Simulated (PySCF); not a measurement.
## Dipole moment and polarisability of W(CNMe)(CO)5

Compound: W(CNMe)(CO)5, C7H3NO5W (singlet state).
Structure used (PBE0-D3(BJ)/def2-SVP), in Å, numbered top down from 1:
```xyz
17
C7H3NO5W angstrom
W     -0.0060    0.0040   -1.1851
C     -0.0048   -0.0016    0.9390
N     -0.0044   -0.0050    2.1101
C      0.0067   -0.0089    3.5128
H      0.5329    0.8803    3.8915
H      0.5187   -0.9083    3.8868
H     -1.0228   -0.0017    3.9015
C     -0.0050    0.0070   -3.2362
O     -0.0034    0.0069   -4.3826
C      2.0602   -0.0087   -1.1771
O      3.2049   -0.0162   -1.1730
C     -2.0724    0.0152   -1.1750
O     -3.2171    0.0202   -1.1682
C      0.0061    2.0703   -1.1707
O      0.0123    3.2149   -1.1604
C     -0.0159   -2.0620   -1.1787
O     -0.0184   -3.2067   -1.1747
```

Level: CAM-B3LYP/def2-SVPD (PySCF), static field, nuclei fixed, core orbitals frozen in the response. The polarisability tensor in these axes (au):

```
x   160.23  -0.06   0.05
y    -0.06 160.22  -0.07
z     0.05  -0.07 193.61
```

**Question.** Diagonalise the tensor; give its mean and Δα, where Δα² is half the sum of the squared differences of the eigenvalues.

**Answer.** Principal values 160.16, 160.28 and 193.61 au; mean 171.35 au = 25.39 Å³ = 28.25 × 10⁻⁴⁰ C²·m²/J; Δα = 33.39 au (19 % of the mean).

**Question.** What is the dipole moment, and where does it point?

**Answer.** (0.02, -0.01, 6.35) D, 6.35 D in size, pointing from the negative to the positive side. Measured along this direction, the outermost atoms are O9 at the negative end and H7, H5 and H6 at the positive end.

**Question.** Rayleigh depolarisation ratio (linearly polarised light, static tensor)?

**Answer.** ρ = 3Δα²/(45ᾱ² + 4Δα²) = 3343.9/(1321234 + 4458.5) = 0.00252.

**Question.** Find the Langevin capture rate constant for NH4+ (18.034 u) meeting this molecule (364.952 u), k = 2.342 × 10⁻⁹ cm³/s × √(α in Å³ / reduced mass in u).

**Answer.** The reduced mass is 17.19 u, so k = 2.85 × 10⁻⁹ cm³/s. The formula leaves out the permanent dipole, which adds to the capture rate.

**Question.** How large is μ²/3kT at 400 K beside α?

**Answer.** In Gaussian units μ²/3kT = 243.46 Å³ against 25.39 Å³, a ratio of 9.59; the Debye molar polarisation (4π/3)N_A(α + μ²/3kT) is 678.2 cm³/mol, leaving out the vibrational part.

Isolated species at its PBE0-D3(BJ)/def2-SVP geometry, gas phase. Atoms past krypton carry effective core potentials; spin–orbit coupling is left out.

Cost: the TDDFT CAM-B3LYP/def2-SVPD run behind this (17 atoms in its input) took 2.3 min of wall time on 2 threads of Intel Xeon Platinum 8488C, with a peak memory of 2.7 GiB. The host was shared with other jobs, which can slow a run.
